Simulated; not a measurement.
All-electron atom: the selenium ion Se3+ in [Ar] 3d10 4s2 4p1. All-electron calculation, Dirac Kohn-Sham, XLYP, spin-unpolarised, spherical densities, point nucleus; open shells fill j = l - 1/2 first. Program: a radial shooting solver on a logarithmic mesh with Libxc functionals.

Spin-orbit splittings of the eigenvalues, e(l+1/2) - e(l-1/2), with zeta = 2 splitting/(2l+1) and mean radii in bohr:

| shell | occ. | splitting (eV) | zeta (eV) | <r> j=l-1/2 | <r> j=l+1/2 |
|---|---|---|---|---|---|
| 2p | 6 | 41.81 | 27.88 | 0.1685 | 0.1723 |
| 3p | 6 | 5.893 | 3.929 | 0.5819 | 0.5925 |
| 3d | 10 | 0.9019 | 0.3608 | 0.6243 | 0.6285 |
| 4p | 1 | 0.5936 | 0.3957 | 1.872 | 1.899 |

The run behind this took 0.12 s of wall time on one thread (processor not recorded).
